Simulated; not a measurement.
## Nudged elastic band run: C2H8N2Si

input.yaml

```yaml
crystal:
  periodic: [false, false, false]
  atoms:
    - { symbol: "N", position_ang: [-0.416882, 2.137779, -0.064107] }
    - { symbol: Si, position_ang: [-0.835729, 0.429092, -0.323829] }
    - { symbol: C, position_ang: [0.597589, -0.57455, -1.030266] }
    - { symbol: C, position_ang: [0.687825, -1.301401, 0.368196] }
    - { symbol: "N", position_ang: [-0.681835, -0.874565, 0.935976] }
    - { symbol: H, position_ang: [-1.208168, 2.645707, 0.423242] }
    - { symbol: H, position_ang: [0.398943, 2.238289, 0.603573] }
    - { symbol: H, position_ang: [-2.151627, 0.459791, -0.955799] }
    - { symbol: H, position_ang: [0.336454, -1.267359, -1.848811] }
    - { symbol: H, position_ang: [1.517003, -0.029169, -1.304817] }
    - { symbol: H, position_ang: [0.774792, -2.41165, 0.305688] }
    - { symbol: H, position_ang: [1.558925, -0.931732, 0.960139] }
    - { symbol: H, position_ang: [-0.556889, -0.555132, 1.945515] }
basis:
  gaussian: { orbitals: STO-3G }
hamiltonian:
  xc: pbe
neb:
  order_check: false
  images: 7
  f_tol: 0.05
  max_iterations: 37
  final_atoms:
    - { symbol: "N", position_ang: [-0.94010633, 1.81320215, 0.39895997] }
    - { symbol: Si, position_ang: [-0.88251757, 0.48307282, -0.81386871] }
    - { symbol: C, position_ang: [0.74381206, -0.3516293, -1.14853327] }
    - { symbol: C, position_ang: [-0.08415409, -0.9558798, 0.04891595] }
    - { symbol: "N", position_ang: [0.4356974, -0.47092111, 1.39451302] }
    - { symbol: H, position_ang: [-0.26555809, 1.3490559, 1.11590726] }
    - { symbol: H, position_ang: [-0.33633232, 2.60747578, 0.01265796] }
    - { symbol: H, position_ang: [-1.99463926, 0.33461893, -1.74010212] }
    - { symbol: H, position_ang: [0.83992292, -1.02051197, -2.01759767] }
    - { symbol: H, position_ang: [1.70075065, 0.12270966, -0.87992729] }
    - { symbol: H, position_ang: [-0.20095042, -0.93605439, 2.11586216] }
    - { symbol: H, position_ang: [-0.35829047, -2.02760165, -0.0305183] }
    - { symbol: H, position_ang: [1.36276652, -0.98243701, 1.55843104] }
  initial_path:
    images:
      - { positions_ang: [[-0.416882, 2.137779, -0.064107], [-0.835729, 0.429092, -0.323829], [0.597589, -0.57455, -1.030266], [0.687825, -1.301401, 0.368196], [-0.681835, -0.874565, 0.935976], [-1.208168, 2.645707, 0.423242], [0.398943, 2.238289, 0.603573], [-2.151627, 0.459791, -0.955799], [0.336454, -1.267359, -1.848811], [1.517003, -0.029169, -1.304817], [0.774792, -2.41165, 0.305688], [1.558925, -0.931732, 0.960139], [-0.556889, -0.555132, 1.945515]] }
      - { positions_ang: [[-0.41704187, 2.06749448, 0.03958538], [-0.8036045, 0.41723543, -0.32568822], [0.62468035, -0.55869497, -1.04202746], [0.68250104, -1.34732924, 0.30961262], [-0.54783447, -0.79093542, 0.94299081], [-1.10044479, 2.64320978, 0.24046342], [0.03635278, 2.17589729, 0.74134215], [-2.12940003, 0.35821739, -0.875633], [0.40409053, -1.18992132, -1.88725417], [1.55695149, -0.00793683, -1.23875709], [0.46507718, -2.25896912, 0.41365063], [1.56053782, -1.15439431, 0.86601957], [-0.31146453, -0.38877314, 1.83039534]] }
      - { positions_ang: [[-0.41720175, 1.99720996, 0.14327777], [-0.77148001, 0.40537886, -0.32754744], [0.6517717, -0.54283995, -1.05378892], [0.67717708, -1.39325749, 0.25102923], [-0.41383394, -0.70730584, 0.95000562], [-0.99272157, 2.64071255, 0.05768484], [-0.32623743, 2.11350558, 0.87911131], [-2.10717305, 0.25664377, -0.795467], [0.47172706, -1.11248363, -1.92569733], [1.59689998, 0.01329535, -1.17269719], [0.15536235, -2.10628824, 0.52161327], [1.56215064, -1.37705662, 0.77190015], [-0.06604006, -0.22241428, 1.71527569]] }
      - { positions_ang: [[-0.41736162, 1.92692544, 0.24697015], [-0.73935551, 0.39352228, -0.32940665], [0.67886305, -0.52698492, -1.06555038], [0.67185312, -1.43918573, 0.19244585], [-0.27983341, -0.62367626, 0.95702043], [-0.88499836, 2.63821533, -0.12509374], [-0.68882765, 2.05111387, 1.01688046], [-2.08494608, 0.15507016, -0.71530099], [0.53936358, -1.03504595, -1.9641405], [1.63684847, 0.03452752, -1.10663728], [-0.15435247, -1.95360737, 0.6295759], [1.56376346, -1.59971894, 0.67778072], [0.17938441, -0.05605542, 1.60015603]] }
      - { positions_ang: [[-0.41752149, 1.85664091, 0.35066253], [-0.70723101, 0.38166571, -0.33126587], [0.70595441, -0.5111299, -1.07731184], [0.66652916, -1.48511398, 0.13386246], [-0.14583288, -0.54004668, 0.96403524], [-0.77727514, 2.6357181, -0.30787232], [-1.05141787, 1.98872216, 1.15464962], [-2.0627191, 0.05349655, -0.63513499], [0.60700011, -0.95760827, -2.00258366], [1.67679696, 0.0557597, -1.04057738], [-0.46406729, -1.80092649, 0.73753853], [1.56537628, -1.82238125, 0.5836613], [0.42480888, 0.11030343, 1.48503637]] }
      - { positions_ang: [[-0.5481677, 1.84578122, 0.36273689], [-0.75105265, 0.40701749, -0.45191658], [0.71541882, -0.47125475, -1.0951172], [0.47885835, -1.35280543, 0.11262584], [-0.00045031, -0.52276529, 1.07165469], [-0.64934588, 2.31405255, 0.04807257], [-0.87264648, 2.14341056, 0.86915171], [-2.04569914, 0.12377715, -0.91137677], [0.66523081, -0.97333419, -2.00633716], [1.68278538, 0.07249719, -1.00041485], [-0.39828807, -1.58470846, 1.08211944], [1.08445959, -1.87368635, 0.4301164], [0.65929829, -0.16288168, 1.50338504]] }
      - { positions_ang: [[-0.67881391, 1.83492153, 0.37481125], [-0.79487429, 0.43236926, -0.57256729], [0.72488323, -0.4313796, -1.11292256], [0.29118754, -1.22049689, 0.09138921], [0.14493226, -0.5054839, 1.17927413], [-0.52141662, 1.992387, 0.40401747], [-0.69387509, 2.29809897, 0.58365379], [-2.02867918, 0.19405774, -1.18761855], [0.72346152, -0.98906012, -2.01009066], [1.6887738, 0.08923468, -0.96025233], [-0.33250886, -1.36849044, 1.42670034], [0.6035429, -1.92499145, 0.2765715], [0.8937877, -0.43606679, 1.5217337]] }
      - { positions_ang: [[-0.80946012, 1.82406184, 0.38688561], [-0.83869593, 0.45772104, -0.693218], [0.73434765, -0.39150445, -1.13072791], [0.10351673, -1.08818834, 0.07015258], [0.29031483, -0.4882025, 1.28689357], [-0.39348736, 1.67072145, 0.75996236], [-0.51510371, 2.45278737, 0.29815588], [-2.01165922, 0.26433834, -1.46386033], [0.78169222, -1.00478605, -2.01384417], [1.69476223, 0.10597217, -0.92008981], [-0.26672964, -1.15227241, 1.77128125], [0.12262621, -1.97629655, 0.1230266], [1.12827711, -0.7092519, 1.54008237]] }
      - { positions_ang: [[-0.94010633, 1.81320215, 0.39895997], [-0.88251757, 0.48307282, -0.81386871], [0.74381206, -0.3516293, -1.14853327], [-0.08415409, -0.9558798, 0.04891595], [0.4356974, -0.47092111, 1.39451302], [-0.26555809, 1.3490559, 1.11590726], [-0.33633232, 2.60747578, 0.01265796], [-1.99463926, 0.33461893, -1.74010212], [0.83992292, -1.02051197, -2.01759767], [1.70075065, 0.12270966, -0.87992729], [-0.20095042, -0.93605439, 2.11586216], [-0.35829047, -2.02760165, -0.0305183], [1.36276652, -0.98243701, 1.55843104]] }
```

Command:

```bash
$ dft run input.yaml --threads 1 --pin off --max-ram 2048MiB --backend cpu --events-out ev --progress --plain --runs-dir out
```

Output, in part (warnings, iteration lines):

```
NEB end point (image 0): max|allowed force component| = 8.132e-3 eV/Å (the criterion of neb.relax_end_points is 1.000e-2)
NEB end point (image 8): max|allowed force component| = 1.020e-2 eV/Å (the criterion of neb.relax_end_points is 1.000e-2)
NEB iter   1: max|band force component| = 1.156e3 eV/Å  barrier→ = 236.0713 eV  barrier← = 234.3455 eV  Δτ_max = 0.1988 Å  (212 SCF iters)
NEB iter   2: max|band force component| = 1.326e2 eV/Å  barrier→ = 41.3773 eV  barrier← = 39.6515 eV  Δτ_max = 0.2000 Å  (204 SCF iters)
NEB iter   3: max|band force component| = 1.058e2 eV/Å  barrier→ = 29.9110 eV  barrier← = 28.1852 eV  Δτ_max = 0.2000 Å  (172 SCF iters)
NEB iter   4: max|band force component| = 6.231e1 eV/Å  barrier→ = 18.4511 eV  barrier← = 16.7253 eV  Δτ_max = 0.1984 Å  (186 SCF iters)
NEB iter   5: max|band force component| = 3.321e1 eV/Å  barrier→ = 11.4544 eV  barrier← = 9.7286 eV  Δτ_max = 0.2000 Å  (174 SCF iters)
NEB iter   6: max|band force component| = 2.702e1 eV/Å  barrier→ = 7.9892 eV  barrier← = 6.2634 eV  Δτ_max = 0.2000 Å  (177 SCF iters)
NEB iter   7: max|band force component| = 1.291e1 eV/Å  barrier→ = 5.1970 eV  barrier← = 3.4712 eV  Δτ_max = 0.2000 Å  (178 SCF iters)
NEB iter   8: max|band force component| = 7.010e0 eV/Å  barrier→ = 5.2691 eV  barrier← = 3.5433 eV  Δτ_max = 0.1983 Å  (178 SCF iters)
NEB iter   9: max|band force component| = 2.712e0 eV/Å  barrier→ = 5.4809 eV  barrier← = 3.7551 eV  Δτ_max = 0.2000 Å  (183 SCF iters)
NEB iter  10: max|band force component| = 2.978e0 eV/Å  barrier→ = 5.8838 eV  barrier← = 4.1580 eV  Δτ_max = 0.1022 Å  (184 SCF iters)
NEB iter  11: max|band force component| = 1.476e0 eV/Å  barrier→ = 5.9411 eV  barrier← = 4.2153 eV  Δτ_max = 0.1005 Å  (182 SCF iters)
NEB iter  12: max|band force component| = 8.399e-1 eV/Å  barrier→ = 5.9880 eV  barrier← = 4.2622 eV  Δτ_max = 0.1012 Å  (181 SCF iters)
NEB iter  13: max|band force component| = 5.340e-1 eV/Å  barrier→ = 6.3960 eV  barrier← = 4.6701 eV  Δτ_max = 0.1001 Å  (181 SCF iters)
NEB iter  14: max|band force component| = 9.402e-1 eV/Å  barrier→ = 6.4383 eV  barrier← = 4.7125 eV  Δτ_max = 0.0504 Å  (175 SCF iters)
NEB iter  15: max|band force component| = 7.771e-1 eV/Å  barrier→ = 6.4127 eV  barrier← = 4.6869 eV  Δτ_max = 0.0503 Å  (180 SCF iters)
NEB iter  16: max|band force component| = 1.051e0 eV/Å  barrier→ = 6.3563 eV  barrier← = 4.6305 eV  Δτ_max = 0.0501 Å  (177 SCF iters)
NEB iter  17: max|band force component| = 1.430e0 eV/Å  barrier→ = 6.2360 eV  barrier← = 4.5102 eV  Δτ_max = 0.1049 Å  (179 SCF iters)
NEB iter  18: max|band force component| = 1.992e0 eV/Å  barrier→ = 5.8197 eV  barrier← = 4.0939 eV  Δτ_max = 0.2000 Å  (185 SCF iters)
NEB iter  19: max|band force component| = 1.401e0 eV/Å  barrier→ = 5.2841 eV  barrier← = 3.5583 eV  Δτ_max = 0.1971 Å  (190 SCF iters)
NEB iter  20: max|band force component| = 1.153e0 eV/Å  barrier→ = 4.6972 eV  barrier← = 2.9713 eV  Δτ_max = 0.1001 Å  (189 SCF iters)
NEB iter  21: max|band force component| = 9.315e-1 eV/Å  barrier→ = 4.5622 eV  barrier← = 2.8364 eV  Δτ_max = 0.2000 Å  (186 SCF iters)
NEB iter  22: max|band force component| = 7.989e-1 eV/Å  barrier→ = 4.4294 eV  barrier← = 2.7035 eV  Δτ_max = 0.1981 Å  (195 SCF iters)
NEB iter  23: max|band force component| = 1.444e0 eV/Å  barrier→ = 4.8853 eV  barrier← = 3.1595 eV  Δτ_max = 0.1019 Å  (199 SCF iters)
NEB iter  24: max|band force component| = 8.220e-1 eV/Å  barrier→ = 4.8890 eV  barrier← = 3.1632 eV  Δτ_max = 0.1001 Å  (182 SCF iters)
NEB iter  25: max|band force component| = 1.622e0 eV/Å  barrier→ = 4.9254 eV  barrier← = 3.1996 eV  Δτ_max = 0.0503 Å  (183 SCF iters)
NEB iter  26: max|band force component| = 9.762e-1 eV/Å  barrier→ = 4.9342 eV  barrier← = 3.2084 eV  Δτ_max = 0.1008 Å  (177 SCF iters)
NEB iter  27: max|band force component| = 1.413e0 eV/Å  barrier→ = 4.9441 eV  barrier← = 3.2183 eV  Δτ_max = 0.0501 Å  (184 SCF iters)
NEB iter  28: max|band force component| = 5.600e-1 eV/Å  barrier→ = 4.9313 eV  barrier← = 3.2055 eV  Δτ_max = 0.1006 Å  (172 SCF iters)
NEB iter  29: max|band force component| = 4.456e-1 eV/Å  barrier→ = 4.8946 eV  barrier← = 3.1688 eV  CI = image 3  Δτ_max = 0.1006 Å  (189 SCF iters)
NEB iter  30: max|band force component| = 4.540e-1 eV/Å  barrier→ = 4.8826 eV  barrier← = 3.1568 eV  CI = image 3  Δτ_max = 0.0504 Å  (183 SCF iters)
NEB iter  31: max|band force component| = 4.896e-1 eV/Å  barrier→ = 4.8683 eV  barrier← = 3.1424 eV  CI = image 3  Δτ_max = 0.0250 Å  (174 SCF iters)
NEB iter  32: max|band force component| = 2.639e-1 eV/Å  barrier→ = 4.8612 eV  barrier← = 3.1354 eV  CI = image 3  Δτ_max = 0.0502 Å  (178 SCF iters)
NEB iter  33: max|band force component| = 3.077e-1 eV/Å  barrier→ = 4.8448 eV  barrier← = 3.1190 eV  CI = image 3  Δτ_max = 0.0250 Å  (175 SCF iters)
NEB iter  34: max|band force component| = 3.197e-1 eV/Å  barrier→ = 4.8372 eV  barrier← = 3.1114 eV  CI = image 3  Δτ_max = 0.0500 Å  (172 SCF iters)
NEB iter  35: max|band force component| = 3.275e-1 eV/Å  barrier→ = 4.8213 eV  barrier← = 3.0955 eV  CI = image 3  Δτ_max = 0.1016 Å  (178 SCF iters)
NEB iter  36: max|band force component| = 5.354e-1 eV/Å  barrier→ = 4.7903 eV  barrier← = 3.0645 eV  CI = image 3  Δτ_max = 0.0509 Å  (187 SCF iters)
NEB iter  37: max|band force component| = 3.771e-1 eV/Å  barrier→ = 4.7740 eV  barrier← = 3.0482 eV  CI = image 3  Δτ_max = 0.0997 Å  (173 SCF iters)
Error: NEB band did not converge after 37 iterations: max|band force component| = 3.77e-1 eV/Å (threshold 5.0e-2); raise `neb.max_iterations` in a new run, which can start from the last band evaluated (`neb.initial_path`, with `crystal.atoms` and `neb.final_atoms` set to its first and last images), …
```

The run ended unconverged. The band didn't meet its force threshold, so its energies are provisional: the largest band force was still 0.38 eV/Å, and over the last iterations the top moved between 4.77 and 4.82 eV. Neighbouring images lie up to 2.2 Å apart, so the band is torn or far too coarse. The orbitals stay closed-shell, which can raise the energy where a bond breaks towards radicals; this wasn't checked here. Limits of this set-up: minimal basis.

Final band (atoms are numbered from 1 in the order of the input):

| image | path coordinate (Å) | energy (kcal/mol) | Si2–N5 (Å) | C4–H11 (Å) | Si2–C4 (Å) |
| --- | --- | --- | --- | --- | --- |
| 0 | 0.00 | 0.0 | 1.82 | 1.12 | 2.41 |
| 1 | 2.01 | 2.1 | 1.87 | 1.11 | 2.38 |
| 2 | 4.02 | 31.3 | 1.89 | 1.11 | 2.33 |
| 3 | 6.02 | 110.1 | 2.38 | 1.11 | 2.65 |
| 4 | 8.26 | 87.8 | 3.30 | 1.11 | 3.27 |
| 5 | 10.48 | 49.3 | 2.69 | 1.97 | 1.93 |
| 6 | 12.71 | 40.6 | 2.89 | 2.06 | 1.86 |
| 7 | 14.93 | 42.8 | 2.95 | 2.05 | 1.86 |
| 8 | 17.16 | 39.8 | 2.74 | 2.07 | 1.86 |

The run took 21 min on 1 thread of AMD EPYC (Zen 3), with other jobs on the host, peak memory 0.11 GiB.
